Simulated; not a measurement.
`CO[SiH](N)S` at its PBE0-D4/def2-TZVP geometry, where that method's forces vanish. Charge 0, multiplicity 1.

| atom | x (Å) | y (Å) | z (Å) |
| --- | --- | --- | --- |
| C1 | -0.363 | 1.697 | -1.150 |
| O2 | -0.394 | 1.002 | 0.076 |
| Si3 | -0.051 | -0.594 | 0.222 |
| N4 | -0.310 | -1.196 | 1.785 |
| S5 | 2.022 | -0.773 | -0.273 |
| H6 | -0.937 | 1.176 | -1.925 |
| H7 | 0.663 | 1.828 | -1.507 |
| H8 | -0.807 | 2.682 | -0.994 |
| H9 | -0.911 | -1.364 | -0.711 |
| H10 | -1.241 | -1.401 | 2.110 |
| H11 | 0.307 | -0.944 | 2.540 |
| H12 | 2.021 | -2.113 | -0.173 |

For each bond, give half the difference of the two atoms' forces along it (eV/Å; positive pushes the atoms apart) under PBE-D4, r2SCAN-D4, B3LYP-D4, ωB97M-V in def2-TZVPP. (An estimate is asked.)

Computed: 
| bond | length (Å) | PBE-D4 | r2SCAN-D4 | B3LYP-D4 | ωB97M-V |
| --- | --- | --- | --- | --- | --- |
| C1–O2 | 1.410 | 0.24 | 0.32 | 0.30 | 0.27 |
| C1–H6 | 1.096 | 0.08 | -0.06 | -0.08 | -0.10 |
| C1–H7 | 1.095 | 0.08 | -0.06 | -0.09 | -0.11 |
| C1–H8 | 1.091 | 0.08 | -0.07 | -0.12 | -0.11 |
| O2–Si3 | 1.638 | 0.27 | -0.03 | 0.01 | 0.01 |
| Si3–N4 | 1.696 | 0.02 | -0.01 | 0.04 | 0.07 |
| Si3–S5 | 2.138 | 0.06 | 0.04 | 0.14 | 0.03 |
| Si3–H9 | 1.485 | -0.02 | -0.05 | -0.15 | -0.19 |
| N4–H10 | 1.007 | 0.19 | 0.02 | -0.02 | -0.03 |
| N4–H11 | 1.007 | 0.19 | 0.02 | -0.02 | -0.02 |
| S5–H12 | 1.343 | 0.24 | 0.01 | -0.02 | -0.08 |

B3LYP here is the variant with VWN-RPA as its local correlation; programs differ in this.

Wall-clock times of runs on this molecule (12 atoms): PBE-D4/def2-TZVPP single point, 1.2 s; PBE0-D4/def2-TZVPP single point, 1.2 s; B3LYP-D4/def2-TZVPP single point, 2 s; B97M-V/def2-TZVPP single point, 2.9 s; PBE0-D4/def2-TZVP relaxation, 22 s; PBE0-D4/def2-TZVP vibrational analysis, 72 s. They ran on 4 threads of AMD EPYC 9R45. The hosts were shared with other jobs. The program was a development build.
